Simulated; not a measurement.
The francium ion Fr37+, 50 electrons, occupied as [Kr] 4d10 4f4 (the NIST ground configuration).

All-electron calculation, scalar-relativistic Kohn-Sham, BLYP, spin-polarised, spherical densities, finite nucleus; open shells are filled with parallel spins first (spin-orbit coupling, left out, can overturn this in heavy ions); Fermi nuclear charge, rms radius 5.6951 fm. Program: a radial shooting solver on a logarithmic mesh with Libxc functionals.

Energy parts (Ry):
part                        energy
total                  -46960.9659
kinetic                 54240.6663
electron-nucleus      -112505.8409
Hartree                 12045.3130
exchange-correlation     -741.1043

Orbitals (lengths in bohr, moments of r in powers of bohr; r(max) is where P^2 peaks):
| orbital | occ. | eigenvalue (Ry) | r(max) | <1/r> | <r^4> |
|---|---|---|---|---|---|
| 1s up | 1 | -7553.093 | 0.008955 | 111.3 | 2.624e-07 |
| 1s down | 1 | -7553.094 | 0.008955 | 111.3 | 2.624e-07 |
| 2s up | 1 | -1468.754 | 0.05254 | 26.21 | 0.00003690 |
| 2s down | 1 | -1468.738 | 0.05254 | 26.21 | 0.00003689 |
| 2p up | 3 | -1258.603 | 0.04426 | 22.50 | 0.00003193 |
| 2p down | 3 | -1258.589 | 0.04426 | 22.50 | 0.00003192 |
| 3s up | 1 | -441.5419 | 0.1481 | 9.734 | 0.001286 |
| 3s down | 1 | -441.0966 | 0.1481 | 9.743 | 0.001282 |
| 3p up | 3 | -382.1538 | 0.1494 | 8.680 | 0.001466 |
| 3p down | 3 | -381.6922 | 0.1494 | 8.689 | 0.001462 |
| 3d up | 5 | -326.4213 | 0.1219 | 8.098 | 0.001116 |
| 3d down | 5 | -326.0668 | 0.1218 | 8.106 | 0.001111 |
| 4s up | 1 | -178.1590 | 0.3236 | 4.449 | 0.02232 |
| 4s down | 1 | -177.5301 | 0.3237 | 4.442 | 0.02240 |
| 4p up | 3 | -157.4491 | 0.3400 | 4.025 | 0.02812 |
| 4p down | 3 | -156.8612 | 0.3402 | 4.017 | 0.02825 |
| 4d up | 5 | -135.7933 | 0.3381 | 3.718 | 0.03121 |
| 4d down | 5 | -135.2068 | 0.3384 | 3.709 | 0.03142 |
| 4f up | 4 | -113.9475 | 0.2850 | 3.455 | 0.02653 |
| 4f down | 0 | -113.2612 | 0.2856 | 3.449 | 0.02685 |

The highest occupied level is 4f up at -1550.3 eV. For comparison, the ionisation energy in NIST's Atomic Spectra Database is 1600 eV (theoretical). In exact Kohn-Sham theory the highest level is minus the ionisation energy, but local and semilocal functionals leave it too shallow, through self-interaction and a potential that decays too fast; potentials with the right tail come closer. The electron density at the nucleus is 4.457e+06 e/bohr^3 (large components only).

Cost: the run behind this needed 0.21 s (wall time) on one thread (processor not recorded).
